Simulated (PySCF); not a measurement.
# Correlation energy of Es⁸⁷⁺ (einsteinium, charge +87)

[Ne] 3s2, closed-shell 1S. Computed with PySCF 2.14 in an even-tempered Gaussian basis (16 s from 35 bohr⁻², ratio 2.5; 13 p from 45 bohr⁻², ratio 2.5; 4 d from 160 bohr⁻², ratio 2.7; 4 f from 240 bohr⁻², ratio 2.7), with the spin-free X2C one-electron Hamiltonian (Gaussian nucleus). Frozen: 1s2; 10 electrons correlated; the 18 highest virtual orbitals of each spin left out.

```
  level  correlation energy (mhartree)
   CCSD                        -513.72
    (T)                          -0.12
CCSD(T)                        -513.84
```

Diagnostics: T1 = 4.2e-05, D1 = 0.0001, largest double amplitude 0.014.

Cost of the coupled-cluster step: of the order of 10 core-seconds, for 10 correlated electrons.

Iterations:

```
CC2 = 0
CCSD nocc = 5, nmo = 84
frozen orbitals [0, 85, 86, 87, 88, 89, 90, 91, 92, 93, 94, 95, 96, 97, 98, 99, 100, 101, 102]
max_cycle = 100
direct = 0
conv_tol = 1e-08
conv_tol_normt = 1e-06
diis_space = 8
diis_start_cycle = 0
Init t2, MP2 energy = -22608.4875390696  E_corr(MP2) -0.509463328912465
Init E_corr(CCSD) = -0.50946332891247
cycle = 1  E_corr(CCSD) = -0.513344509936974  dE = -0.00388118102  norm(t1,t2) = 0.00163851
cycle = 2  E_corr(CCSD) = -0.51369091005239  dE = -0.000346400115  norm(t1,t2) = 0.000148647
cycle = 3  E_corr(CCSD) = -0.513722980452389  dE = -3.20704e-05  norm(t1,t2) = 1.38224e-05
cycle = 4  E_corr(CCSD) = -0.513722953625995  dE = 2.6826394e-08  norm(t1,t2) = 5.04299e-08
cycle = 5  E_corr(CCSD) = -0.513722953373861  dE = 2.52134758e-10  norm(t1,t2) = 1.96663e-10
CCSD converged
E(CCSD) = -22608.49179869403  E_corr = -0.5137229533738605
CCSD(T) correction = -0.00011770871179172
```

At this charge the one-electron X2C treatment keeps the bare 1/r₁₂, with no two-electron picture change or Breit term. The effect here is smaller than on the frozen 1s shell; and a scalar Hamiltonian misses the large spin-orbit splitting of the p shells, which matters for ns² → np² pairs.
